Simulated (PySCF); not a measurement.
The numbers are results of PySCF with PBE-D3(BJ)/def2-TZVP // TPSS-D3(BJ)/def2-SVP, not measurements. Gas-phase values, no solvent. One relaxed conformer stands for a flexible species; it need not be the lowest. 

Reference species: [Cd(N(CH3)2)2] (neutral, multiplicity 1).

- coordination number = 2
- LUMO = -1.53 eV
- charge on the central atom (Mulliken) = 0.50 e

Changed species: [Cd(Br)2] (2 of 2 N(CH3)2 replaced by Br; the reference has 0 of 2 N(CH3)2 replaced by Br).

### Question
Give the shifts of the coordination number, LUMO and charge on the central atom (Mulliken).

### Answer
the coordination number stays essentially unchanged; the LUMO falls by 1.71 eV, to -3.24 eV; the charge on the central atom (Mulliken) goes up by 0.16 e, to 0.66 e.
